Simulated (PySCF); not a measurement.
C₄H₉NO₂.
Numbering: `[CH3:1][C:2]([CH3:3])([CH3:4])[N+:5](=[O:6])[O-:7]` (hydrogens: H8, H9, H10 on C1; H11, H12, H13 on C3; H14, H15, H16 on C4)

All values: wB97X-D/pcSseg-2 (PySCF, non-relativistic), on one gas-phase PBE0-D3(BJ)/def2-TZVP geometry that isn't relaxed in the solvent. The solvent is an IEF-PCM continuum (Bondi radii, 1.10 Å for H, scaled by 1.2). Only the electrostatic response of the medium enters.

Gas phase at wB97X-D/pcSseg-2: HOMO -10.44 eV, LUMO 0.28 eV, dipole 3.92 D.

Task: What does the continuum do to the energy, the frontier levels and the dipole at wB97X-D/pcSseg-2 in chloroform?

Result: 
```
   solvent      ε  E(solvent) − E(gas) (kcal/mol)  polarisation term (kcal/mol)  distortion of the solute (kcal/mol)  HOMO (eV)  LUMO (eV)  dipole (D)
chloroform  4.711                           -4.41                         -4.96                                 0.55     -10.61       0.14        4.68
```

The first energy column is the sum of the next two and covers electrostatics alone.

Task: Which radius a makes the point-dipole formula ΔE = −[(ε − 1)/(2ε + 1)]·μ²/a³ give the value in chloroform, with the gas-phase dipole?

Result: μ = 1.541 au and |ΔE| = 0.00703 Eh give a = 2.61 Å; the farthest nucleus lies 2.41 Å from the centroid of the nuclei. The formula assumes a rigid point dipole at the centre of a sphere.

The values belong to the conformer `[CH3:1][C:2]([CH3:3])([CH3:4])[N+:5](=[O:6])[O-:7]`: C1–C2–N5–O6 115°.

wB97X-D is run here without its empirical dispersion term; that term would change no orbital, density or response property at a fixed geometry.

Of two timed runs behind this (wB97X-D/pcSseg-2 NMR shielding; inputs of 16 atoms), the shorter took 94 s of wall time and the longer 95 s, on one thread of Arm Neoverse V1. The hosts were shared with other jobs.
